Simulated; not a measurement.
C15H21LaO3S3⁻, that is fac-La(sacac)3 with one electron more. Total charge -1; doublet. Geometry PBE-D4/def2-SVP; atoms count from 1.

Cartesian coordinates in Å:
```
La -0.335 -0.100 0.027
S 1.406 1.679 1.559
C 3.077 1.252 1.491
C 3.987 2.215 2.228
C 3.679 0.139 0.866
C 3.092 -0.916 0.135
C 3.973 -2.008 -0.438
O 1.827 -1.042 -0.107
H 5.049 1.891 2.200
H 3.920 3.234 1.790
H 3.675 2.316 3.289
H 4.776 0.077 0.969
H 5.046 -1.864 -0.208
H 3.844 -2.055 -1.541
H 3.651 -2.998 -0.047
S -1.706 2.293 -1.004
C -1.244 2.638 -2.630
C -1.485 4.072 -3.058
C -0.682 1.764 -3.582
C -0.346 0.393 -3.453
C 0.168 -0.357 -4.667
O -0.436 -0.294 -2.370
H -1.328 4.217 -4.148
H -2.514 4.393 -2.794
H -0.798 4.757 -2.513
H -0.505 2.197 -4.581
H 0.215 0.267 -5.580
H -0.482 -1.237 -4.863
H 1.181 -0.762 -4.452
S -1.783 0.691 2.501
C -2.681 -0.595 3.206
C -3.270 -0.266 4.565
C -2.925 -1.890 2.698
C -2.487 -2.485 1.495
C -2.932 -3.894 1.157
O -1.719 -1.923 0.622
H -3.836 -1.119 4.997
H -2.467 0.022 5.276
H -3.948 0.611 4.497
H -3.555 -2.536 3.332
H -3.584 -4.340 1.933
H -2.043 -4.546 1.015
H -3.475 -3.893 0.188
```

In the def2 sets La takes a core potential; there is no spin–orbit coupling. Single mean-field runs in def2-TZVP are fitted with def2-universal-jkfit. The name describes the singlet; other states may take another shape.

Q: Estimate the Mulliken populations of the heavy atoms from the PBE0/def2-TZVP orbitals of the program.

A: 
| atom | charge (e) | spin (α − β) | d electrons |
| --- | --- | --- | --- |
| La1 | 1.22 | 0.08 | 1.17 |
| S2 | -0.43 | 0.00 | – |
| C3 | 0.17 | 0.25 | – |
| C4 | -0.35 | -0.02 | – |
| C5 | -0.39 | -0.10 | – |
| C6 | 0.38 | 0.20 | – |
| C7 | -0.38 | -0.02 | – |
| O8 | -0.55 | 0.04 | – |
| S16 | -0.43 | -0.01 | – |
| C17 | 0.19 | 0.16 | – |
| C18 | -0.35 | -0.01 | – |
| C19 | -0.39 | -0.06 | – |
| C20 | 0.40 | 0.12 | – |
| C21 | -0.38 | -0.01 | – |
| O22 | -0.53 | 0.03 | – |
| S30 | -0.41 | 0.00 | – |
| C31 | 0.18 | 0.16 | – |
| C32 | -0.35 | -0.01 | – |
| C33 | -0.39 | -0.07 | – |
| C34 | 0.40 | 0.13 | – |
| C35 | -0.38 | -0.01 | – |
| O36 | -0.54 | 0.02 | – |
Mulliken values depend strongly on the basis.

Q: Where does the spin sit?

A: Summed by element: La 0.08, S -0.01, C 0.72, O 0.08, H 0.13, of 1 unpaired in all. Largest on single atoms: C3 0.25, C6 0.20, C31 0.16.

Q: And the Mayer bond orders between heavy atoms (over 0.3)?

A: La1–S2 0.56 (2.92 Å); La1–O8 0.49 (2.36 Å); La1–S16 0.51 (2.94 Å); La1–O22 0.41 (2.41 Å); La1–S30 0.47 (2.97 Å); La1–O36 0.47 (2.36 Å); S2–C3 1.30 (1.73 Å); C3–C4 0.95 (1.52 Å); C3–C5 1.40 (1.41 Å); C5–C6 1.42 (1.41 Å); C6–C7 0.98 (1.51 Å); C6–O8 1.29 (1.29 Å); S16–C17 1.34 (1.72 Å); C17–C18 0.95 (1.52 Å); C17–C19 1.41 (1.41 Å); C19–C20 1.39 (1.42 Å); C20–C21 0.98 (1.52 Å); C20–O22 1.37 (1.29 Å); S30–C31 1.38 (1.72 Å); C31–C32 0.94 (1.52 Å); C31–C33 1.39 (1.41 Å); C33–C34 1.42 (1.41 Å); C34–C35 0.98 (1.52 Å); C34–O36 1.31 (1.29 Å).
